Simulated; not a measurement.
One geometry of BeMe(SeMe) (C₂H₆BeSe), several levels of theory.

```yaml
crystal:
  periodic: [false, false, false]
  atoms:
    - {symbol: Be, position_ang: [0.263305, -0.846462, 0.348742]}
    - {symbol: C, position_ang: [0.320509, -0.834490, 2.023253]}
    - {symbol: H, position_ang: [-0.678008, -0.739083, 2.486999]}
    - {symbol: H, position_ang: [0.937469, -0.009015, 2.422805]}
    - {symbol: H, position_ang: [0.759966, -1.767411, 2.423148]}
    - {symbol: Se, position_ang: [0.204430, -0.867631, -1.690250]}
    - {symbol: C, position_ang: [-0.373714, 1.011097, -1.947895]}
    - {symbol: H, position_ang: [-1.384627, 1.165123, -1.550616]}
    - {symbol: H, position_ang: [-0.382811, 1.178165, -3.032471]}
    - {symbol: H, position_ang: [0.333471, 1.709696, -1.483716]}
basis:
  gaussian: {orbitals: def2-TZVPP, initial_orbitals: start.molden}
correlation: {method: ccsd_t}
scf: {omitted_lower_state_checks: [starts]}
output: {orbitals: {seedname: orbitals}}
```

The file start.molden holds the orbitals of an earlier run on this structure, at another level or in another basis.

```sh
$ dft run in.yaml --threads 4 --pin off --events-out ev --progress --plain --max-ram 3916MiB
```

Output, abridged:

```
Functional definition: HF
1306 factors; integrals over basis functions are off by at most 1.2e-3 eV
mean field evaluation 1: about -67858.5428 eV, gradient 2.8e1 eV
mean field evaluation 2: about -67859.1225 eV, gradient 7.0e-1 eV
mean field evaluation 4: about -67859.2773 eV, gradient 5.8e-3 eV
mean field evaluation 8: about -67859.2773 eV, gradient 1.4e-6 eV
mean field -67859.27732076 eV, -2493.7824448676 hartree, gradient 4.1e-6 eV, S^2 0.000000; 0 other end points of the search recorded, 0 dependent functions left out
11 core orbitals not correlated: weight in the atoms' cores, before any rotation towards them, 1.000 or more for the frozen orbitals, at most 0.000 for the correlated occupied ones
reference -67859.27732076 eV, -2493.7824448676 hartree; 17, 17 occupied and 185, 185 virtual orbitals, 1306 factors
second order -19.03002348 eV of doubles, -0.00000000 eV of singles
cycle   1  -19.57352666 eV  change   -5.4e-1 eV  update   8.5e-2
cycle   2  -20.05466345 eV  change   -4.8e-1 eV  update   2.4e-2
cycle   3  -20.11124851 eV  change   -5.7e-2 eV  update   1.0e-2
cycle   4  -20.10582808 eV  change    5.4e-3 eV  update   2.6e-3
cycle   5  -20.10628985 eV  change   -4.6e-4 eV  update   1.0e-3
cycle   6  -20.10603634 eV  change    2.5e-4 eV  update   3.3e-4
cycle   7  -20.10596658 eV  change    7.0e-5 eV  update   1.1e-4
cycle   8  -20.10598448 eV  change   -1.8e-5 eV  update   4.0e-5
perturbative correction -0.73671199 eV, -0.0270736662 hartree
Total energy: -67880.12001722 eV, -2494.5483998350 hartree
Checks for a lower state left out: starts
```

Run time 1.8 min (4 threads of AMD EPYC 7R43 on a shared host), peak host memory 3.2 GiB.

The first input with `gaussian: {orbitals: STO-3G}`, `hamiltonian: {xc: hf}` and without the key `correlation` (abridged; 0.25 s):

```
Functional definition: HF
mean field -67113.07303557 eV, -2466.3599431823 hartree, gradient 4.1e-5 eV, S^2 0.000000
Total energy: -67113.07303557 eV, -2466.3599431823 hartree
Checks for a lower state left out: starts
```

Geometry: r2SCAN-D4/def2-SVP.

Correlated methods freeze 11 core orbitals; core or outer-core shells of Se are correlated, in sets that lack core-valence functions.
